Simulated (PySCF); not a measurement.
## Bonding in `CC(C)(C)P(C(C)(C)C)C(C)(C)C`

C₁₂H₂₇P.
SMILES with atom numbers: `[CH3:1][C:2]([CH3:3])([CH3:4])[P:5]([C:6]([CH3:7])([CH3:8])[CH3:9])[C:10]([CH3:11])([CH3:12])[CH3:13]` (hydrogens: H14, H15, H16 on C1; H17, H18, H19 on C3; H20, H21, H22 on C4; H23, H24, H25 on C7; H26, H27, H28 on C8; H29, H30, H31 on C9; H32, H33, H34 on C11; H35, H36, H37 on C12; H38, H39, H40 on C13)

Structure used (PBE0-D3(BJ)/def2-SVP), in Å, numbered top down from 1:
```xyz
40
C12H27P angstrom
C      0.633   -2.482   -0.371
C     -0.489   -1.439   -0.320
C     -1.195   -1.416   -1.676
C     -1.462   -1.944    0.759
P      0.235    0.220    0.333
C     -1.041    1.602   -0.078
C     -0.681    2.804    0.811
C     -1.143    2.058   -1.534
C     -2.429    1.153    0.391
C      1.824    0.590   -0.689
C      1.783    0.309   -2.192
C      2.956   -0.229   -0.046
C      2.214    2.057   -0.477
H      0.184   -3.476   -0.530
H      1.340   -2.312   -1.194
H      1.197   -2.522    0.573
H     -2.095   -0.788   -1.671
H     -1.518   -2.438   -1.939
H     -0.540   -1.061   -2.483
H     -1.790   -2.965    0.500
H     -2.362   -1.327    0.859
H     -0.970   -1.984    1.743
H     -1.474    3.566    0.728
H      0.263    3.284    0.532
H     -0.608    2.503    1.867
H     -0.209    2.506   -1.900
H     -1.413    1.238   -2.212
H     -1.926    2.831   -1.622
H     -2.861    0.361   -0.234
H     -2.414    0.806    1.436
H     -3.115    2.016    0.339
H      1.631   -0.755   -2.416
H      2.747    0.598   -2.645
H      0.995    0.878   -2.704
H      3.002   -0.053    1.039
H      2.858   -1.308   -0.209
H      3.920    0.082   -0.483
H      2.233    2.323    0.591
H      1.553    2.759   -1.001
H      3.232    2.212   -0.874
```

Bond orders from the PBE0/pcSseg-1 density (PySCF). Isolated species at its PBE0-D3(BJ)/def2-SVP geometry, gas phase.

Problem. Where do the orders between heavy atoms depart from those drawn in the SMILES?

Solution. The largest departure is 0.110, at P5–C6 (drawn single, 0.890), C2–P5 (drawn single, 0.891) and P5–C10 (drawn single, 0.891).

Problem. Set the Mayer orders of the bonds between heavy atoms beside their lengths.

Solution. 
```
   bond  drawn as  length (Å)  Mayer order
  C1–C2    single       1.533        1.007
  C2–C3    single       1.529        0.979
  C2–C4    single       1.538        1.003
  C2–P5    single       1.925        0.891
  P5–C6    single       1.925        0.890
  C6–C7    single       1.538        1.003
  C6–C8    single       1.529        0.979
  C6–C9    single       1.533        1.008
 P5–C10    single       1.925        0.891
C10–C11    single       1.529        0.979
C10–C12    single       1.538        1.003
C10–C13    single       1.533        1.007
```

Bonds between the same two heavy elements. C–C: lowest C2–C3, C6–C8 and C10–C11 (0.979, 1.529 Å), highest C6–C9, C1–C2 and C10–C13 (1.008, 1.533 Å); in 18 of the 36 pairs the longer bond (by over 0.003 Å) has the higher order (by 0.02 or more). C–P: all 3 within 0.02 of one another (0.890 to 0.891). Bonds named together lie within 0.004.

Problem. And the bonds to hydrogen?

Solution. C–H: 0.95 to 0.96 (27 bonds).

Problem. Sum the orders of all bonds at each heavy atom with more than one neighbour and set the sums beside the valence in the SMILES.

Solution. C1 3.866 (drawn 4), C2 3.880 (drawn 4), C3 3.843 (drawn 4), C4 3.876 (drawn 4), P5 2.672 (drawn 3), C6 3.880 (drawn 4), C7 3.876 (drawn 4), C8 3.843 (drawn 4), C9 3.866 (drawn 4), C10 3.880 (drawn 4), C11 3.843 (drawn 4), C12 3.877 (drawn 4), C13 3.865 (drawn 4). Orders between atoms that aren't bonded are not in these sums.

The Mayer order sums products of elements of PS (density times overlap matrix) between the two atoms' basis functions, so it depends on the basis set.

Time and hardware: the PBE0/pcSseg-1 NMR shielding run behind this (40 atoms in its input) took 3.5 min of wall time on one thread of Arm Neoverse V1, with a peak memory of 2.3 GiB. The host was shared, so the time is rough.
